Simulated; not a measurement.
`BO[Si](C)(F)S` + `C=C(N)[SiH3]` → `C[Si](F)([SiH3])S` + `BOC(=C)N`  (redistribution)

Gas-phase electronic energies from the program, PBE0-D4/def2-TZVP geometries. CCSD(T)/CBS adds triple-zeta CCSD(T) − MP2 to the extrapolated MP2 energy (def2 sets, frozen cores). DFT in def2-TZVPP. Each species was taken in one conformer, which may not be the lowest.

CCSD(T)/CBS gives +165.7 kJ/mol.

**Question.** Another level gave +149.9 kJ/mol. Which?
A. HF/def2-TZVPP
B. r2SCAN-D4/def2-TZVPP
C. ωB97X-V/def2-TZVPP
D. PBE/def2-TZVPP

**Answer.** B. r2SCAN-D4 149.9, ωB97X-V 154.4, PBE 127.7, HF/def2-TZVPP 178.4 kJ/mol.

Largest T1 diagnostic among the species: 0.014.

From PBE to PBE0 (25 % exact exchange), in def2-TZVPP and without D4, ΔE moves by +11.6 kJ/mol. In def2-TZVPP, CCSD(T) changes the Hartree–Fock value by −15.2 kJ/mol (the triples alone add −3.3 kJ/mol) and MP2 changes it by −4.4 kJ/mol.

CCSD(T)/CBS has its own doubt, a few kJ/mol and more with outer-core shells, so smaller differences from it don't rank the levels.

Wall times of runs on species here: CCSD(T)/def2-TZVPP single point (4 runs), 3.8 s to 4.6 min each. They ran on 2 to 4 threads of various AMD EPYC and Arm Neoverse processors, plus one NVIDIA H100 GPU for one of the runs. Shared hosts and GPUs; development build.
